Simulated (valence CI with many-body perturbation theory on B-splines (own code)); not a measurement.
## At LIV: key properties

Computed by valence CI with perturbative core correlation (CI+MBPT): four valence electrons over a frozen Dirac-Fock core [Ar] 3d10, radial functions for each j: 11 s, 11 p, 10 d, 8 f, 5 g, 2 h, with the one-electron correlation potential Σ1 (screened to all orders), the two-electron term Σ2, the three-electron term Σ3, Breit, model QED; selected single and double excitations, second order for the rest, scaled by the run's own slope (own B-spline code, finite nucleus).

The last digits are not significant, and no measured levels were compared; by estimate large intervals hold to a few tenths of a per cent, small ones and those within an open d or f shell to about a per cent. Among the levels kept, up to 420 cm⁻¹ of a level comes from second order outside the variational space, and about a tenth of that is noise between levels of different J, which matters for small intervals.

Levels are named by their leading jj configuration (3d3/2^4 stands for four electrons in 3d with j = 3/2), which in mixed levels can hold well under half, so a name can repeat and another be missing.

Rates and lifetimes use the calculated energies. Strong lines usually hold to 10 to 20 %, long lifetimes can be off by a factor of two.

**Question.** What is the ground level?

**Answer.** (4s^2 4p1/2^2) J=0, composition 69 % 4s2.4p2 3P + 31 % 4s2.4p2 1S.

**Question.** How well does LS coupling describe the low levels?

**Answer.** Among the lowest 20 levels the leading LS term, summed over configurations, holds 59 % on average. For single configurations the figures are 58 % in LS and 97 % in jj coupling. Terms mix most in the J = 2 level at 521.6 eV, where the leading one holds 30 %.

**Question.** Among levels below 1028.3 eV, which E1 lines absorb most strongly from the ground level?

**Answer.** to (4s^2 4p1/2 4d3/2) J=1 at 3.005 nm, f = 1.77; to (4s 4p1/2^2 4p3/2) J=1 at 3.637 nm, f = 0.625; to (4s 4p1/2 4p3/2^2) J=1 at 2.284 nm, f = 0.00124.

**Question.** Name the longest-lived excited levels whose lifetime is computed, and their main decay.

**Answer.** (4s^2 4p1/2 4p3/2) J=2 at 202.4 eV lives 350 ns, mostly by E2 to (4s^2 4p1/2^2) J=0; (4s^2 4p1/2 4p3/2) J=1 at 197.2 eV lives 20.9 ns, mostly by M1 to (4s^2 4p1/2^2) J=0; (4s^2 4p3/2 4d5/2) J=4 at 636.3 eV lives 15.6 ns, mostly by M1 to (4s^2 4p1/2 4d5/2) J=3.

**Question.** What is the ionisation energy?

**Answer.** 3314.2 eV; NIST lists 3312 ± 5 eV (theoretical).

**Question.** Where does the other parity begin?

**Answer.** At (4s 4p1/2^2 4p3/2) J=2, 323.1 eV.

Run time: a run of the calculation behind this took 2.8 min of wall time on one thread of Arm Neoverse V1. The host was shared, so the time is rough.
